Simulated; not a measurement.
Species: Ra6+. Configuration: [Hg] 6p(1/2: 1, 3/2: 1) (the NIST ground configuration). All-electron calculation, Dirac Kohn-Sham, relativistic LDA (MacDonald-Vosko exchange, VWN5 correlation), spin-unpolarised, spherical densities, finite nucleus; Fermi nuclear charge, rms radius 5.7211 fm. Program: a radial shooting solver on a logarithmic mesh with Libxc functionals.

Radial electron density D(r) = 4 pi r^2 rho(r):

r (bohr)  D(r) (e/bohr)
0.001373          27.29
0.001585          32.82
0.001845          39.62
0.002131          47.02
0.002461          55.36
0.002865          65.14
0.003309          75.17
0.003821          85.73
0.004449          97.04
0.005138          107.4
0.005934          116.8
0.006908          124.9
0.007978          130.2
0.009213          132.6
0.01073           132.0
0.01239           128.7
0.01431           123.9
0.01665           119.1
0.01923           117.0
0.02221           119.3
0.02586           127.6
0.02986           140.0
0.03449           153.9
0.04015           165.0
0.04637           167.8
0.05355           161.6
0.06234           148.6
0.072             137.6
0.08315           135.4
0.0968            144.5
0.1118            157.0
0.1291            160.9
0.1503            147.4
0.1736            122.8
0.2005            101.9
0.2334            97.02
0.2695            106.1
0.3113            113.3
0.3624            104.7
0.4185            82.45
0.4833            58.32
0.5626            41.84
0.6498            35.46
0.7504            32.34
0.8736            27.46
1.009             20.94
1.165             14.57
1.356             9.530
1.567             6.315
1.809             4.018
2.106             2.209
2.432             1.042
2.809            0.3891
3.27             0.1019
3.777           0.02062
4.362          0.002903
5.078         0.0002335

D(r) has 4 maxima, at r = 0.00967, 0.0453, 0.125, 0.314 bohr, and minima at 0.0194, 0.0799, 0.224 bohr, inside which lie 2.06, 11.00, 30.14 electrons.

Timing: the calculation behind this took 0.22 s (wall time) on one thread (processor not recorded).
